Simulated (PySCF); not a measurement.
A series of related compounds

GIAO PBE0/pcSseg-1 with x2c-TZVPall-2c (s decontracted) on the heavy atoms, X2C, PBE0-D3(BJ)/def2-SVP geometries, gas phase, PySCF. M is the heaviest atom of each compound, L the lightest kind of atom bonded to it; the spin change is spin–orbit less spin-free X2C; one conformer each, equivalent atoms averaged; a dash stands where the basis or a missing run makes a value unusable.

Known, with spin–orbit coupling:
| compound | M | σ(M), ppm | δ(M), ppm (reference) | L | σ(L), ppm | spin change at L, ppm | size of Vzz(M), au | ρ(M) less the first compound's, bohr⁻³ |
| --- | --- | --- | --- | --- | --- | --- | --- | --- |
| Sn(CCH)4 | Sn | 3778 | -431 (SnMe4) | C | 99.6 | -2.9 | 0.01 | – |

Fill in the table for: SnMe4; Sn(NH2)4; Sn(SH)4; Sn(SiH3)4.

## Answers


| compound | M | σ(M), ppm | δ(M), ppm (reference) | L | σ(L), ppm | spin change at L, ppm | size of Vzz(M), au | ρ(M) less the first compound's, bohr⁻³ |
| --- | --- | --- | --- | --- | --- | --- | --- | --- |
| SnMe4 | Sn | 3348 | 0 (SnMe4) | C | 194.3 | +1.9 | 0.01 | +5.1 |
| Sn(NH2)4 | Sn | 3362 | -14 (SnMe4) | N | 257.4 | +0.3 | 0.24 | +0.5 |
| Sn(SH)4 | Sn | 3237 | 111 (SnMe4) | S | 670.6 | +33.5 | 0.34 | +6.3 |
| Sn(SiH3)4 | Sn | 4037 | -692 (SnMe4) | Si | 480.5 | +24.4 | 0.01 | +8.4 |

Timing: 10 timed runs behind this (inputs of 9 to 17 atoms) needed 33 s to 5.8 min of wall time each (median 1.7 min), on one thread of various AMD EPYC and Arm Neoverse processors. The hosts were shared with other jobs, which can slow a run.
